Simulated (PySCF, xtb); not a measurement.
C₃H₆FNSi, SMILES [SiH2]1NC/C1=C/F.

Harmonic wavenumbers (cm⁻¹) from xtb with GFN2-xTB at its own minimum, in rising order: 70, 153, 190, 281, 375, 442, 458, 548, 601, 615, 662, 796, 803, 889, 971, 1053, 1076, 1093, 1110, 1205, 1259, 1312, 1482, 1756, 2230, 2260, 2874, 2913, 3026, 3492.

Task: What does PySCF 2.14.0 with PBE-D3(BJ)/def2-SVP give at its own minimum? (The exact figures need the calculation; the answer reports its results.)

Result: 74, 145, 178, 295, 377, 452, 554, 595, 630, 644, 783, 843, 848, 979, 981, 1022, 1035, 1122, 1138, 1197, 1289, 1315, 1448, 1727, 2117, 2129, 2887, 2918, 3086, 3593. Paired by order, the mean absolute difference is 41 cm⁻¹ and the zero-point energies are 51.5 and 52.0 kcal/mol.
